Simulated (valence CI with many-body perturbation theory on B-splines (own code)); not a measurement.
## E1 line list for Pa78+

Computed by configuration interaction combined with many-body perturbation theory (CI+MBPT): three valence electrons over a frozen Dirac-Fock core [Ne], radial functions for each j: 11 s, 11 p, 9 d, 7 f, 5 g, 2 h, 1 i, with the one-electron correlation potential Σ1, the two-electron term Σ2, the three-electron term Σ3, Breit, model QED; selected CI, second order for the rest (own B-spline code, finite nucleus).

No measured spectrum was set against this ion. As an estimate, large intervals hold to a few tenths of a per cent, small ones and those within an open d or f shell to about a per cent.

Lines 1 to 50 of 262 in falling wavelength, among levels below 3119.4 eV, chosen from the strongest by gf and those to the six lowest levels. Wavelengths and rates use the calculated energies. Electric multipoles are in the length gauge, E1 and E2 with the static RPA response of the core. Weak lines are less certain than strong ones. Lines between different terms over intervals too small for the method are left out, as are lines whose strength nearly cancels. The highest levels of a list are the least certain.

Levels are named by their leading jj configuration (3d3/2^4 stands for four electrons in 3d with j = 3/2), which in mixed levels can hold well under half, so a name can repeat and another be missing. Letters in brackets count levels of one name in rising energy.

```csv
λ vac (nm),Upper,Lower,A (s⁻¹),S (a.u.)
6.312,(3s 3p1/2 3p3/2) J=3/2 [a],(3s^2 3p3/2) J=3/2,3.40e+09,1.69e-03
6.121,(3p1/2 3p3/2 3d5/2) J=7/2 [b],(3s 3p3/2 3d5/2) J=5/2 [b],1.39e+10,1.26e-02
6.017,(3p1/2 3p3/2 3d5/2) J=9/2,(3s 3p3/2 3d5/2) J=7/2 [b],1.61e+10,1.73e-02
5.611,(3s 3p1/2 3p3/2) J=5/2,(3s^2 3p3/2) J=3/2,2.71e+10,1.42e-02
5.593,(3s 3p1/2 3d5/2) J=7/2,(3s^2 3d5/2) J=5/2,4.12e+10,2.85e-02
5.556,(3s 3p1/2 3d3/2) J=3/2 [a],(3s 3p1/2 3p3/2) J=3/2 [b],1.15e+08,3.91e-05
5.319,(3p1/2 3p3/2 3d5/2) J=9/2,(3s 3p3/2 3d5/2) J=7/2 [a],1.81e+10,1.34e-02
5.290,(3s 3d3/2 3d5/2) J=7/2 [a],(3s 3p3/2 3d5/2) J=5/2 [b],1.99e+10,1.16e-02
5.287,(3p1/2 3d3/2^2) J=3/2,(3s 3d3/2^2) J=5/2,3.87e+10,1.13e-02
5.282,(3s 3p1/2 3d5/2) J=5/2 [b],(3s^2 3d5/2) J=5/2,3.24e+10,1.41e-02
5.274,(3p1/2 3p3/2 3d3/2) J=7/2,(3s 3p3/2 3d3/2) J=5/2 [a],2.11e+10,1.22e-02
5.219,(3p1/2 3p3/2 3d3/2) J=7/2,(3s 3p3/2 3d3/2) J=7/2,3.11e+10,1.75e-02
5.205,(3p1/2 3p3/2 3d5/2) J=5/2 [a],(3s 3p3/2 3d5/2) J=3/2 [a],4.31e+10,1.80e-02
5.203,(3s 3p1/2^2) J=1/2,(3s^2 3p1/2) J=1/2,7.11e+10,9.89e-03
5.186,(3s 3p1/2 3d5/2) J=3/2,(3s^2 3d5/2) J=5/2,4.53e+10,1.25e-02
5.090,(3s 3p1/2 3p3/2) J=3/2 [b],(3s^2 3p3/2) J=3/2,4.58e+10,1.19e-02
5.071,(3p1/2 3p3/2 3d5/2) J=3/2 [b],(3s 3p3/2 3d5/2) J=1/2,4.85e+10,1.25e-02
5.069,(3p1/2^2 3p3/2) J=3/2,(3s 3p1/2 3p3/2) J=3/2 [b],6.25e+10,1.61e-02
5.045,(3s 3p1/2 3d3/2) J=3/2 [a],(3s 3p1/2 3p3/2) J=5/2,1.17e+10,2.96e-03
5.037,(3p1/2^2 3d5/2) J=5/2,(3s 3p1/2 3d5/2) J=3/2,5.90e+10,2.23e-02
4.956,(3p1/2 3p3/2 3d5/2) J=3/2 [a],(3s 3p3/2 3d5/2) J=5/2 [a],7.02e+10,1.69e-02
4.949,(3p1/2^2 3d5/2) J=5/2,(3s 3p1/2 3d5/2) J=5/2 [b],5.99e+10,2.15e-02
4.942,(3s 3p1/2 3d3/2) J=5/2,(3s 3p1/2 3p3/2) J=3/2 [b],1.82e+10,6.51e-03
4.912,(3p1/2 3p3/2^2) J=5/2,(3s 3p3/2^2) J=5/2,4.28e+10,1.50e-02
4.880,(3p1/2 3p3/2 3d5/2) J=5/2 [a],(3s 3p3/2 3d5/2) J=5/2 [a],4.24e+10,1.46e-02
4.831,(3p1/2 3p3/2 3d3/2) J=5/2 [a],(3p1/2 3p3/2^2) J=5/2,5.10e+10,1.70e-02
4.828,(3p1/2 3p3/2 3d5/2) J=7/2 [b],(3s 3p3/2 3d5/2) J=7/2 [a],3.76e+10,1.67e-02
4.757,(3s 3p1/2 3p3/2) J=1/2,(3s^2 3p3/2) J=3/2,5.50e+10,5.85e-03
4.729,(3p1/2^2 3d3/2) J=3/2,(3s 3p1/2 3d3/2) J=5/2,1.22e+11,2.55e-02
4.726,(3p1/2 3p3/2 3d5/2) J=5/2 [b],(3s 3p3/2 3d5/2) J=7/2 [a],6.03e+10,1.89e-02
4.705,(3p1/2^2 3d5/2) J=5/2,(3s 3p1/2 3d5/2) J=7/2,1.12e+11,3.45e-02
4.703,(3p1/2 3p3/2^2) J=3/2,(3s 3p3/2^2) J=5/2,9.23e+10,1.90e-02
4.693,(3p1/2 3p3/2 3d5/2) J=7/2 [a],(3s 3p3/2 3d5/2) J=9/2,8.59e+10,3.51e-02
4.649,(3p1/2 3p3/2 3d3/2) J=5/2 [b],(3s 3p3/2 3d3/2) J=7/2,9.36e+10,2.79e-02
4.640,(3p1/2^2 3p3/2) J=3/2,(3s 3p1/2 3p3/2) J=5/2,1.01e+11,1.98e-02
4.619,(3p1/2^2 3d3/2) J=3/2,(3p1/2^2 3p3/2) J=3/2,8.21e+10,1.60e-02
4.587,(3s 3p1/2 3d3/2) J=3/2 [a],(3s 3p1/2 3p3/2) J=3/2 [a],2.18e+10,4.16e-03
4.566,(3p1/2 3p3/2 3d5/2) J=9/2,(3s 3p3/2 3d5/2) J=9/2,6.04e+10,2.84e-02
4.534,(3s 3p1/2 3d3/2) J=5/2,(3s 3p1/2 3p3/2) J=5/2,1.59e+10,4.40e-03
4.514,(3p1/2 3d3/2^2) J=5/2,(3p1/2 3p3/2 3d3/2) J=5/2 [a],3.19e+10,8.69e-03
4.398,(3p1/2 3d3/2^2) J=3/2,(3p1/2 3p3/2 3d3/2) J=5/2 [b],6.12e+10,1.03e-02
4.315,(3s 3p1/2 3d3/2) J=1/2,(3s 3p1/2 3p3/2) J=3/2 [b],3.19e+09,2.53e-04
4.249,(3p1/2^2 3p3/2) J=3/2,(3s 3p1/2 3p3/2) J=3/2 [a],1.20e+10,1.81e-03
4.106,(3s 3p1/2 3d3/2) J=3/2 [b],(3s 3p1/2 3p3/2) J=3/2 [b],3.17e+09,4.33e-04
4.004,(3s^2 3d3/2) J=3/2,(3s^2 3p3/2) J=3/2,5.55e+06,7.03e-07
3.820,(3s 3p1/2 3d3/2) J=3/2 [b],(3s 3p1/2 3p3/2) J=5/2,1.53e+10,1.69e-03
3.707,(3s 3p1/2 3d3/2) J=1/2,(3s 3p1/2 3p3/2) J=3/2 [a],9.21e+09,4.63e-04
3.551,(3s 3p1/2 3d3/2) J=3/2 [b],(3s 3p1/2 3p3/2) J=3/2 [a],8.97e+08,7.93e-05
2.720,(3s 3p3/2 3d5/2) J=3/2 [a],(3s 3p3/2^2) J=3/2,2.49e+11,9.91e-03
2.674,(3s 3p1/2 3d5/2) J=5/2 [a],(3s 3p1/2 3p3/2) J=3/2 [b],2.00e+09,1.13e-04
```

Cost: the calculation behind this needed 2.7 min on one thread of AMD EPYC 7R43 (Zen 3). The host was shared with other jobs.
